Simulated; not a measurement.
The numbers below are computed, except where a source is named.
The meitnerium anion Mt- inside a hard spherical wall (all orbitals vanish at R), configuration held at [Rn] 5f14 6d8 7s2 and not refilled when levels cross. Level of theory: scalar-relativistic Kohn-Sham, PBE, spin-polarised, spherical densities, point nucleus; open shells are filled with parallel spins first (spin-orbit coupling, left out, can overturn this in heavy ions) (a radial shooting solver on a logarithmic mesh with Libxc functionals). Eigenvalues in eV for spin up, with the zero of energy where the potential of the charges vanishes at infinity; a dash marks a level that is unbound or too diffuse for the functional's potential to be trusted. A positive occupied level is held by the wall or, in an anion where self-interaction has pushed it up, behind a barrier. The pressure on the wall is -dE/dV.

| R (bohr) | E (hartree) | kinetic (hartree) | e(6p) | e(5f) | e(7s) | e(6d) | e(7p, empty) | e(7d, empty) | pressure (GPa) |
|---|---|---|---|---|---|---|---|---|---|
| 20 | -43702.3629 | 57368.184 | -43.009 | -41.988 | -1.805 | 1.050 | 2.483 | 2.892 | 0.000441 |
| 7 | -43702.3357 | 57368.328 | -41.576 | -40.544 | -0.710 | 2.322 | 6.209 | 12.496 | 1.21 |
| 6 | -43702.2894 | 57368.584 | -40.423 | -39.353 | 0.221 | 3.332 | 8.078 | 16.875 | 5.03 |
| 4 | -43701.5655 | 57371.935 | -32.228 | -30.484 | 8.522 | 10.904 | 22.287 | 43.327 | 158 |
| 3.5 | -43700.7447 | 57375.381 | -26.968 | -24.508 | 15.558 | 16.367 | 33.659 | 61.361 | 457 |
| 3 | -43698.8216 | 57383.248 | -18.516 | -14.650 | 29.620 | 26.138 | 55.520 | 92.958 | 1530 |
| 2.5 | -43693.6599 | 57404.106 | -3.058 | 3.129 | 61.500 | 45.910 | 101.85 | 154.08 | 6350 |
| 1.5 | -43605.0209 | 57729.763 | 151.08 | 133.20 | 418.37 | 249.45 | 542.89 | 662.01 | 306000 |

Run times: 8 timed runs behind this took 0.33 to 0.65 s of wall time each (median 0.36 s), on one thread (processor not recorded).
